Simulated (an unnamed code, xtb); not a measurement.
Two structures of C5H10AlN

We compare a, a singlet given by its coordinates, with b, `C1C[N]2C[C@H]1[CH2][AlH]2`, a singlet. Both are isolated molecules in the gas phase, relaxed with B3LYP-D3(BJ)/def2-SVP; the shapes shown needn't be the lowest conformers.

a (Å):

```
atom    x (Å)    y (Å)    z (Å)
   C  -1.7398  -0.2674  -0.6626
   C  -1.9067  -1.2768   0.4201
   C  -1.6587  -1.0502   1.7244
   C  -0.2729  -0.2305  -1.2129
   C  -0.1595   0.4247  -2.5713
  Al   0.8932  -1.5370   1.0166
   N   0.7099  -0.6741  -0.5673
   H  -1.9596   0.7501  -0.2943
   H  -2.4318  -0.4645  -1.4966
   H  -2.1491  -2.2991   0.1048
   H  -1.4354  -0.0444   2.0952
   H  -1.7632  -1.8420   2.4721
   H   1.4279  -0.7036   2.2553
   H   0.9762  -3.1197   0.9775
   H  -0.6598   1.4083  -2.5775
   H  -0.6619  -0.1928  -3.3360
   H   0.8971   0.5452  -2.8418
```

Close contacts (Å): C1–C2 1.49, C1–C4 1.57, C2–C3 1.35, C4–C5 1.51, C4–N7 1.26, Al6–N7 1.81, C1–H8 1.10, C1–H9 1.10, C2–H10 1.10, C3–H11 1.10, C3–H12 1.09, C5–H15 1.10, C5–H16 1.10, C5–H17 1.10, Al6–H13 1.59, Al6–H14 1.59.

b (Å):

```
atom    x (Å)    y (Å)    z (Å)
   C   1.6748  -0.7864  -0.9146
   C   1.1313  -2.1225  -0.2841
   C  -0.5264  -0.5686  -0.0556
   C   0.7336   0.2971  -0.3295
   C   1.2368   0.7972   1.0563
  Al   0.8577  -0.8730   2.0635
   N   0.0475  -1.7363   0.6444
   H   1.6040  -0.8151  -2.0127
   H   2.7303  -0.5943  -0.6638
   H   1.9158  -2.7114   0.2259
   H   0.7364  -2.7765  -1.0844
   H  -1.0293  -0.8694  -0.9955
   H  -1.2810  -0.0469   0.5616
   H   0.5605   1.1243  -1.0377
   H   0.6526   1.6738   1.3901
   H   2.2919   1.1178   1.0312
   H   1.1506  -1.4513   3.5041
```

Quicker runs give these differences E(b) − E(a): GFN2-xTB −1.39 kcal/mol; HF/STO-3G −59.96 kcal/mol (at GFN2-xTB geometries); r2SCAN-D4/def2-SVP −2.87 kcal/mol (at GFN2-xTB geometries).

**Question.** Estimate E(b) − E(a) at the level CCSD(T)/def2-SVP + ΔMP2/def2-TZVPP.

**Answer.** Not settled: CCSD(T)/def2-SVP + ΔMP2/def2-TZVPP gives E(b) − E(a) = −1.48 kcal/mol, but this leans on the basis-set step: CCSD(T) alone gives +0.73 kcal/mol.

Level by level:

```
                             level               geometry  E(b) − E(a) (kcal/mol)  departure from the last row (kcal/mol)  job, with rough time for the two
                          GFN2-xTB               GFN2-xTB                     −1.39                                   +0.08                      optimisation
                         HF/STO-3G               GFN2-xTB                    −59.96                                  −58.49              single point, 0.46 s
                r2SCAN-D4/def2-SVP               GFN2-xTB                     −2.87                                   −1.39               single point, 4.9 s
             B3LYP-D3(BJ)/def2-SVP  B3LYP-D3(BJ)/def2-SVP                     +3.43                                   +4.90                optimisation, 70 s
                       HF/def2-SVP  B3LYP-D3(BJ)/def2-SVP                     +7.04                                   +8.52           part of the CCSD(T) run
                      MP2/def2-SVP  B3LYP-D3(BJ)/def2-SVP                     −3.22                                   −1.75           part of the CCSD(T) run
                  CCSD(T)/def2-SVP  B3LYP-D3(BJ)/def2-SVP                     +0.73                                   +2.21                      single point
CCSD(T)/def2-SVP + ΔMP2/def2-TZVPP  B3LYP-D3(BJ)/def2-SVP                     −1.48                                                        single point, 94 s
```

B3LYP-D3(BJ)/def2-SVP, HF/def2-SVP, CCSD(T)/def2-SVP put the two in the other order. The largest departure from CCSD(T)/def2-SVP + ΔMP2/def2-TZVPP is that of HF/STO-3G, 58.49 kcal/mol. The last row adds to CCSD(T) the change of the MP2 difference between the two basis sets, here −2.21 kcal/mol.

With thermal terms from frequencies at re-optimised GFN2-xTB minima (ideal gas, soft modes damped towards free rotors, one conformer each, 298.15 K, 1 atm): on the last row, ΔE + ΔZPE = +4.03, ΔH = +2.32, ΔG = +6.22 kcal/mol.

The correlated steps freeze 11 core orbitals. Mirror images aren't counted in ΔG. Run with the unnamed code, xtb 6.7.1; the last row on 4 threads of Arm Neoverse V1 on a shared host.

Wall times with 17 atoms in the input: unnamed code (10 runs), 0.22 to 41 s each. They ran on 4 threads of Arm Neoverse V1. The machines were shared with other jobs. The unnamed code was a development build.
